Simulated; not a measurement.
Reactions of CH10B2Si2, SMILES `B[SiH2]B(C)[SiH3]`.

Gas-phase electronic energies from the program, PBE0-D4/def2-TZVP geometries. CCSD(T)/CBS is the MP2 limit (def2-TZVPP, def2-QZVPP) plus CCSD(T) − MP2 in def2-TZVPP, frozen cores. This one scheme is used for every species. DFT in def2-TZVPP. For Ga outer-core shells are correlated without core-valence functions, which leaves a few kJ/mol of doubt a bond. Scalar relativity is left out up to krypton. Each species was taken in one conformer, which may not be the lowest. Close contacts that the SMILES don't draw, and that count in the energies: H···B 1.28 Å in `B[SiH2]CB[SiH3]`.

```json
{"reaction": "`B[SiH2]B(C)[SiH3]` → `B[SiH](C)B[SiH3]`", "PBE-D4 (kJ/mol)": "18", "B2PLYP (kJ/mol)": "14", "MP2/CBS(def2) (kJ/mol)": "13", "PBE0-D4 (kJ/mol)": "16", "CCSD(T)/CBS(def2) (kJ/mol)": "12"}
{"reaction": "`B[SiH2]B(C)[SiH3]` + `CB(N)N` → `BNB(C)N` + `CB([SiH3])[SiH3]`", "PBE-D4 (kJ/mol)": "-137", "B2PLYP (kJ/mol)": "-152", "MP2/CBS(def2) (kJ/mol)": "-151", "PBE0-D4 (kJ/mol)": "-141", "CCSD(T)/CBS(def2) (kJ/mol)": "-146"}
{"reaction": "`B[SiH2]B(C)[SiH3]` → `B[SiH](B)[SiH2]C`", "PBE-D4 (kJ/mol)": "-19", "B2PLYP (kJ/mol)": "-18", "MP2/CBS(def2) (kJ/mol)": "-24", "PBE0-D4 (kJ/mol)": "-20", "CCSD(T)/CBS(def2) (kJ/mol)": "-19"}
{"reaction": "`B[SiH2]B(C)[SiH3]` + `O[BH][AlH2]` → `B[SiH2][B](O)[AlH2]` + `CB[SiH3]`", "PBE-D4 (kJ/mol)": "-5", "B2PLYP (kJ/mol)": "15", "MP2/CBS(def2) (kJ/mol)": "21", "PBE0-D4 (kJ/mol)": "5", "CCSD(T)/CBS(def2) (kJ/mol)": "17"}
{"reaction": "`B[SiH2]B(C)[SiH3]` + H₂ → `CB([SiH3])[SiH3]` + BH₃", "PBE-D4 (kJ/mol)": "-8", "B2PLYP (kJ/mol)": "-34", "MP2/CBS(def2) (kJ/mol)": "-27", "PBE0-D4 (kJ/mol)": "-19", "CCSD(T)/CBS(def2) (kJ/mol)": "-26"}
{"reaction": "`B[SiH2]B(C)[SiH3]` + `[CH3][GaH2]` → `[BH2][GaH][CH3]` + `CB([SiH3])[SiH3]`", "PBE-D4 (kJ/mol)": "7", "B2PLYP (kJ/mol)": "-1", "MP2/CBS(def2) (kJ/mol)": "-2", "PBE0-D4 (kJ/mol)": "5", "CCSD(T)/CBS(def2) (kJ/mol)": "-1"}
{"reaction": "`B[SiH2]B(C)[SiH3]` + `C[SiH](F)Cl` → `B[SiH2][SiH](C)F` + `CB([SiH3])Cl`", "PBE-D4 (kJ/mol)": "-3", "B2PLYP (kJ/mol)": "0", "MP2/CBS(def2) (kJ/mol)": "5", "PBE0-D4 (kJ/mol)": "-1", "CCSD(T)/CBS(def2) (kJ/mol)": "4"}
{"reaction": "`B[SiH2]B(C)[SiH3]` → `B[SiH2]CB[SiH3]`", "PBE-D4 (kJ/mol)": "-89", "B2PLYP (kJ/mol)": "-51", "MP2/CBS(def2) (kJ/mol)": "-84", "PBE0-D4 (kJ/mol)": "-84", "CCSD(T)/CBS(def2) (kJ/mol)": "-63"}
{"reaction": "`B[SiH2]B(C)[SiH3]` → `B[SiH2]B[SiH2]C`", "PBE-D4 (kJ/mol)": "15", "B2PLYP (kJ/mol)": "10", "MP2/CBS(def2) (kJ/mol)": "9", "PBE0-D4 (kJ/mol)": "13", "CCSD(T)/CBS(def2) (kJ/mol)": "8"}
{"reaction": "`B[SiH2]B(C)[SiH3]` → `BC([SiH3])B[SiH3]`", "PBE-D4 (kJ/mol)": "-63", "B2PLYP (kJ/mol)": "-72", "MP2/CBS(def2) (kJ/mol)": "-93", "PBE0-D4 (kJ/mol)": "-69", "CCSD(T)/CBS(def2) (kJ/mol)": "-77"}
```

Largest T1 diagnostic: 0.020, for `B[SiH2][B](O)[AlH2]`.

Wall times of runs on species here (2 to 15 atoms): PBE-D4/def2-TZVPP single point (19 runs), 0.1 to 4.9 s each on 2 to 4 threads, plus one NVIDIA H100 GPU for one of the runs; CCSD(T)/def2-QZVPP single point (3 runs), 0.15 to 20 s each on 2 threads, plus one NVIDIA H100 GPU for one of the runs; PBE0-D4/def2-TZVP relaxation (19 runs), 0.15 s to 4.2 min each on 2 to 4 threads, plus one NVIDIA H100 GPU for one of the runs; CCSD(T)/def2-TZVPP single point (19 runs), 0.1 s to 20 min each on 2 to 4 threads, plus one NVIDIA H100 GPU for 3 of the runs. They ran on various AMD EPYC, Arm Neoverse and Intel Xeon processors (where recorded). Some hosts and some GPUs were shared, and the program was a development build.
